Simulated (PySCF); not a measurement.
**Correlation energy of Rn⁷³⁺ (radon, charge +73)**

[Ne] 3s2 3p1, 2P determinant. All numbers are calculated (PySCF 2.14, the non-relativistic Hamiltonian (point nucleus), in an uncontracted even-tempered set (16 s from 23 bohr⁻², ratio 2.5; 10 p from 30 bohr⁻², ratio 2.5; 4 d from 110 bohr⁻², ratio 2.7; 4 f from 170 bohr⁻², ratio 2.7)). Frozen: 1s2; 11 electrons correlated; the 17 highest virtual orbitals of each spin left out.

| level | correlation energy (mhartree) |
| --- | --- |
| CCSD | -616.58 |
| (T) | -1.74 |
| CCSD(T) | -618.32 |

Diagnostics: T1 = 0.00075, D1 = 0.0032, largest double amplitude 0.083.

A non-relativistic calculation at this Z misses sizeable relativistic shifts. Spin-orbit coupling, absent here, splits the open shell strongly.

Cost of the coupled-cluster step: of the order of 20 core-seconds, for 11 correlated electrons.

At this charge a non-relativistic calculation is a model, useful for the Z dependence of the correlation energy.
